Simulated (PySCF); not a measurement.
Isomers of C4H12GeSi. Level of theory: PySCF 2.14.0, density-fitted response routines, TDDFT B3LYP/def2-SVPD, vertical, gas phase, core orbitals frozen in the response. Geometries: PBE0-D3(BJ)/def2-SVP; one conformer of each isolated species. Triplets are in the Tamm–Dancoff approximation. Relativistic effects are left out although some hold elements past zinc.

Task: Rank by computed S1–T1 gap, highest first.
A. `C1C[CH]1[GeH2][CH2][SiH3]`
B. `C[C@@H]1C[C@@H]1[SiH2][GeH3]`
C. `C=CC[C@@H]([SiH3])[GeH3]`
D. `C=[C](C)[Ge@H]([CH3])[SiH3]`

Result: C (2.21 eV), D (1.88 eV), B (0.47 eV), A (0.18 eV).

| SMILES | S1−T1 (eV) | S1 (eV) | T1 (eV) | S1 mainly | T1 mainly | f(S1) |
| --- | --- | --- | --- | --- | --- | --- |
| C=CC[C@@H]([SiH3])[GeH3] | 2.21 | 6.62 | 4.41 | H→L (45%) | H→L (75%) | 0.074 |
| C=[C](C)[Ge@H]([CH3])[SiH3] | 1.88 | 6.11 | 4.23 | H→L (60%) | H→L (76%) | 0.164 |
| C[C@@H]1C[C@@H]1[SiH2][GeH3] | 0.47 | 6.67 | 6.20 | H→L (92%) | H→L (48%) | 0.121 |
| [SiH3][CH2][GeH2][CH]1CC1 | 0.18 | 7.08 | 6.90 | H→L (94%) | H→L (62%) | 0.009 |

H and L stand for HOMO and LUMO. Singlets come from full response and triplets from the Tamm–Dancoff approximation.

Without π bonds the low states are Rydberg-like; a valence basis with one diffuse set may place them up to an eV too high.

Run times: 4 timed runs behind this (TDDFT B3LYP/def2-SVPD; inputs of 18 atoms) needed 3.7 to 6.8 min of wall time each, on one thread of various Arm Neoverse processors. The hosts were shared with other jobs, which can slow a run.
